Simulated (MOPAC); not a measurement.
MOPAC input (PM6):

```
PM6 FORCE THERMO(298,298) PRECISE LET CHARGE=-1 GEO-OK AUX(PRECISION=9) THREADS=1
H3Sn

Sn   -0.02047507 1    0.02185539 1   -0.00952867 1
H     0.43185172 1   -1.27612791 1   -1.05485091 1
H    -0.35662816 1   -0.95609518 1    1.37346539 1
H     1.58411077 1    0.46102536 1    0.45360494 1
```

From the last part of the output:

```
     H    4   3.033521   0.200503   0.200502   3.104984

          HEAT OF FORMATION =      27.781011 KCALS/MOLE

          ZERO POINT ENERGY      13.298 KCAL/MOL

           NORMAL COORDINATE ANALYSIS (Total motion = 1 Angstrom)

   Root No.       1         2         3         4         5         6

                 1 A1      1 E       1 E       2 E       2 E       2 A1

                 778.7     824.1     824.1    2285.6    2285.6    2304.4

           1    0.0037   -0.0002    0.0035   -0.0046   -0.0005   -0.0021
           2    0.0042   -0.0030   -0.0016    0.0022   -0.0042   -0.0023
           3   -0.0047   -0.0028    0.0014   -0.0017   -0.0041    0.0026
           4   -0.0076    0.0003   -0.0053    0.4972    0.0583    0.3318
           5   -0.2190    0.3280   -0.1253   -0.0021   -0.0069   -0.0074
           6    0.2480    0.2721    0.1812    0.0037   -0.0055    0.0084
           7   -0.2168    0.2943   -0.1880    0.0292   -0.0546   -0.0439
           8   -0.0317    0.0371   -0.0179   -0.2936    0.4350    0.3290
           9    0.2480    0.0197   -0.3280   -0.0062   -0.0007    0.0084
          10   -0.2168   -0.2696   -0.2224    0.0178    0.0601   -0.0439
          11   -0.2421   -0.0153    0.3283    0.0311    0.0617   -0.0490
          12    0.0621    0.0368   -0.0185    0.1990    0.4892   -0.3254

           MASS-WEIGHTED COORDINATE ANALYSIS (NORMAL COORDINATES)

   Root No.       1         2         3         4         5         6

                 1 A1      1 E       1 E       2 E       2 E       2 A1

                 778.7     824.1     824.1    2285.6    2285.6    2304.4

           1    0.0703   -0.0039    0.0646   -0.0815   -0.0088   -0.0390
           2    0.0785   -0.0548   -0.0288    0.0396   -0.0676   -0.0435
           3   -0.0889   -0.0515    0.0257   -0.0294   -0.0666    0.0493
           4   -0.0132    0.0005   -0.0090    0.8079    0.0872    0.5753
           5   -0.3784    0.5575   -0.2114   -0.0034   -0.0104   -0.0129
           6    0.4285    0.4624    0.3057    0.0060   -0.0082    0.0146
           7   -0.3747    0.5001   -0.3172    0.0474   -0.0817   -0.0761
           8   -0.0548    0.0630   -0.0301   -0.4772    0.6511    0.5704
           9    0.4285    0.0335   -0.5533   -0.0101   -0.0011    0.0146
          10   -0.3747   -0.4581   -0.3752    0.0289    0.0899   -0.0761
          11   -0.4185   -0.0260    0.5537    0.0505    0.0924   -0.0850
          12    0.1074    0.0626   -0.0312    0.3235    0.7321   -0.5642

          DESCRIPTION OF VIBRATIONS

 VIBRATION          1    1A1         ATOM PAIR     ENERGY CONTRIBUTION    RADIAL
 FREQUENCY           778.70         Sn1 -- H 2         +33.3% ( 41.4%)      1.4%
 TRANSITION DIPOLE   0.3704         Sn1 -- H 3         +33.3% ( 41.4%)      1.4%
 TRAVEL (Ang.)       0.4863         Sn1 -- H 4         +33.3% ( 41.4%)      1.4%
 REDUCED MASS        0.3662
 EFFECTIVE MASS      1.5127
 FORCE CONSTANT      0.1308

 VIBRATION          3    1E          ATOM PAIR     ENERGY CONTRIBUTION    RADIAL
 FREQUENCY           824.06         Sn1 -- H 4         +46.2% ( 48.8%)      0.2%
 TRANSITION DIPOLE   0.2614         Sn1 -- H 3         +41.7% ( 46.4%)      0.3%
 TRAVEL (Ang.)       0.4562         Sn1 -- H 2         +12.1% ( 25.0%)      4.6%
 REDUCED MASS        0.3932
 EFFECTIVE MASS      1.1620
 FORCE CONSTANT      0.1573

 VIBRATION          5    2E          ATOM PAIR     ENERGY CONTRIBUTION    RADIAL
 FREQUENCY          2285.56         Sn1 -- H 4         +55.8% ( 74.9%)     99.5%
 TRANSITION DIPOLE   1.1429         Sn1 -- H 3         +43.5% ( 66.1%)     99.2%
 TRAVEL (Ang.)       0.2418         Sn1 -- H 2          +0.8% (  8.8%)     58.0%
 REDUCED MASS        0.5044
 EFFECTIVE MASS      1.1968
 FORCE CONSTANT      1.5526

 VIBRATION          6    2A1         ATOM PAIR     ENERGY CONTRIBUTION    RADIAL
 FREQUENCY          2304.40         Sn1 -- H 4         +33.3% ( 57.3%)     99.4%
 TRANSITION DIPOLE   0.8031         Sn1 -- H 3         +33.3% ( 57.3%)     99.4%
 TRAVEL (Ang.)       0.2951         Sn1 -- H 2         +33.3% ( 57.3%)     99.4%
 REDUCED MASS        0.3361
 EFFECTIVE MASS      1.1285
 FORCE CONSTANT      1.0516

      SYMMETRY NUMBER FOR POINT-GROUP C3v =  3

          SYSTEM IS A GROUND STATE

 H3Sn

          MOLECULE IS NOT LINEAR

          THERE ARE  6 GENUINE VIBRATIONS IN THIS SYSTEM
          THIS THERMODYNAMICS CALCULATION IS LIMITED TO
          MOLECULES WHICH HAVE NO INTERNAL ROTATIONS

                    CALCULATED THERMODYNAMIC PROPERTIES
                                          *
   TEMP. (K)   PARTITION FUNCTION   H.O.F.    ENTHALPY  HEAT CAPACITY ENTROPY
                                   KCAL/MOL   CAL/MOLE    CAL/K/MOL  CAL/K/MOL

 298.00  VIB.     0.1063D+01                   143.2532     1.9197     0.6027
         ROT.     0.3695D+03                   888.2803     2.9808    14.7296
         INT.     0.3929D+03                  1031.5335     4.9005    15.3323
         TRA.     0.1298D+28                  1480.4672     4.9680    40.3015
         TOT.                       27.781    2512.0006     9.8686    55.6339

   *: NOTE: HEATS OF FORMATION ARE RELATIVE TO THE
            ELEMENTS IN THEIR STANDARD STATE AT 298K
              (=  Standard Enthalpy of Formation).

            Hvib:  Zero-point energy is not included.
                   frequencies of less than zero cm-1 are not included.
            Hrot = (3/2)RT
            Htra = (3/2)RT + pV = (5/2)RT

            Heat capacity is Cp, not Cv

          For more information, see: HTTP://OpenMOPAC.net/Manual/thermochemistry.html

           FORCE CONSTANT IN CARTESIAN COORDINATES (Millidynes/A)

    ATOM   CHEMICAL       X               Y               Z
   NUMBER   SYMBOL  FORCE CONSTANT  FORCE CONSTANT  FORCE CONSTANT

      1      Sn        3.423615        3.384020        3.327653
      2       H        3.092518        0.196252        0.191667
      3       H        0.238247        3.050523        0.191667
      4       H        0.238247        0.244622        2.997568

 **********************
 *                    *
 * JOB ENDED NORMALLY *
 *                    *
 **********************

 == MOPAC DONE ==
```

The dipole moment of an ion depends on the origin.
